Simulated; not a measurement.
C2H7BOSi, SMILES `BOC(=C)[SiH3]`, relaxed with RKS PBE0-D4/def2-TZVP from a PBE-D4/def2-SVP geometry. The force threshold is 0.005 eV/Å; the program also tests the step.

The species carries charge 0 and has multiplicity 1.

Start:

```xyz
12

B     1.554    1.400    0.233
O     1.342    0.217   -0.398
C     0.149   -0.496   -0.361
C     0.101   -1.645   -1.067
Si   -1.347    0.134    0.640
H     2.655    1.895    0.101
H     0.663    1.917    0.889
H     0.978   -1.985   -1.642
H    -0.810   -2.257   -1.080
H    -1.835    1.463    0.134
H    -1.028    0.251    2.105
H    -2.423   -0.896    0.445
```

(1) How much energy does the relaxation release, and in how many steps? (An estimate is asked.)

(2) Which bonds change most? (Best estimate.)

(3) Give the relaxed structure. (Best estimate.)

Results:

(1) Computed: 5.16 kJ/mol, in 6 steps.

(2) The program gave: C3–Si5 from 1.907 to 1.885 Å; B1–H6 from 1.214 to 1.194 Å; B1–H7 from 1.221 to 1.201 Å; C3–C4 from 1.349 to 1.329 Å.

(3) The calculation gave: 
```xyz
12

B     1.535    1.386    0.232
O     1.339    0.219   -0.410
C     0.153   -0.487   -0.364
C     0.096   -1.625   -1.049
Si   -1.327    0.133    0.626
H     2.608    1.894    0.111
H     0.656    1.873    0.890
H     0.949   -1.979   -1.618
H    -0.807   -2.219   -1.049
H    -1.807    1.448    0.132
H    -1.010    0.247    2.073
H    -2.385   -0.889    0.428
```

Wall time of a run on this molecule (12 atoms): PBE0-D4/def2-TZVP relaxation, 23 s. It ran on 4 threads of AMD EPYC 7B13. The host was shared with other jobs. The program was a development build.
